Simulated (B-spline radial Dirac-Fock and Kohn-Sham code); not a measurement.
## Radiative decay of the K hole in Lr³⁺

System: the Lr³⁺ ion, configuration [Rn] 5f14, inside a Watson sphere of charge -3 and radius 1.8 Å (a model of the Madelung potential; inside it an electron's potential energy is raised by 24.0 eV).

Input file task.json (cfg lists n, l and occupation; rrms is the nuclear radius in fm):

```json
{"items": [{
  "Z": 103,
  "q": 3,
  "cfg": [[1, 0, 2], [2, 0, 2], [2, 1, 6], [3, 0, 2], [3, 1, 6], [3, 2, 10], [4, 0, 2], [4, 1, 6], [4, 2, 10], [4, 3, 14], [5, 0, 2], [5, 1, 6], [5, 2, 10], [5, 3, 14], [6, 0, 2], [6, 1, 6]],
  "A": 266,
  "rrms": 5.9465,
  "watson": [-3, 1.8],
  "do": ["binding", "quiet", "decay"],
  "holes": ["K", "L1", "L2", "L3", "M1", "M2", "M3", "M4", "M5", "N1", "N2", "N3", "N4", "N5", "N6", "N7"]
}]}
```

Launch: `python xray_run.py task.json out`

The computed values come from a radial atomic solver: one-electron (LDA, Dirac) transition rates at Dirac-Fock energies.

```csv
line,multipole,energy (eV),rate (s⁻¹),share (%)
K-L1,M1,122865.1,6.00e+14,0.278
Kα2,E1,123854.4,6.63e+16,30.7
Kα1,E1,130599.3,9.98e+16,46.2
K-M1,M1,145022.7,1.94e+14,0.0899
Kβ3,E1,145475.7,1.16e+16,5.35
Kβ1,E1,147087.0,2.35e+16,10.9
Kβ5'',E2,147778.9,5.23e+14,0.242
Kβ5',E2,148077.8,5.53e+14,0.256
K-N1,M1,150772.2,5.91e+13,0.0274
Kβ2'',E1,150984.6,2.97e+15,1.38
Kβ2',E1,151431.3,6.44e+15,2.98
K-N4,E2,151762.3,1.67e+14,0.0773
K-N5,E2,151840.2,1.78e+14,0.0825
K-O2,E1,152528.1,7.94e+14,0.368
K-O3,E1,152644.4,1.71e+15,0.792
K-O4,E2,152777.7,4.02e+13,0.0186
K-O5,E2,152795.1,4.23e+13,0.0196
K-P2,E1,152912.8,1.40e+14,0.0651
K-P3,E1,152932.7,2.67e+14,0.124
```

The listed lines hold 100.0 % of the radiative rate. The radiative width is 142 eV in the length form and 145 eV in the velocity form; the two differ because the transition energies are not eigenvalue differences of the potential that gave the orbitals. Kα2/Kα1 is 0.664 and Kβ/Kα is 0.296.
